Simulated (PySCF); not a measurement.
Positional isomers: naphthalene chloro. Isolated molecules, 0 K electronic values unless said otherwise. Strings in code marks are SMILES.

Quantity: electronic energy of isomers of C10H7Cl relative to `Clc1ccc2ccccc2c1`, in kcal/mol.

Species formed or compared: `Clc1cccc2ccccc12` (neutral, multiplicity 1), with this geometry (Å):

```xyz
18

Cl     1.1518     3.1248     0.3860
C      1.1826     1.3985     0.2178
C      2.3974     0.7537     0.2364
C      2.4504    -0.6502     0.1015
C      1.2964    -1.3801    -0.0485
C      0.0331    -0.7367    -0.0704
C     -1.1719    -1.4694    -0.2241
C     -2.3900    -0.8334    -0.2437
C     -2.4580     0.5715    -0.1098
C     -1.3109     1.3144     0.0410
C     -0.0409     0.6861     0.0649
H      3.3127     1.3353     0.3556
H      3.4221    -1.1491     0.1180
H      1.3352    -2.4671    -0.1530
H     -1.1114    -2.5559    -0.3272
H     -3.3090    -1.4121    -0.3629
H     -3.4298     1.0704    -0.1263
H     -1.3599     2.3993     0.1447
```

### Question
Estimate the electronic energy of isomers of C10H7Cl relative to `Clc1ccc2ccccc2c1` that B3LYP-D3(BJ)/def2-TZVP // PBE0-D4/def2-SVP (PySCF) returns for this input.

### Answer
0.33 kcal/mol.
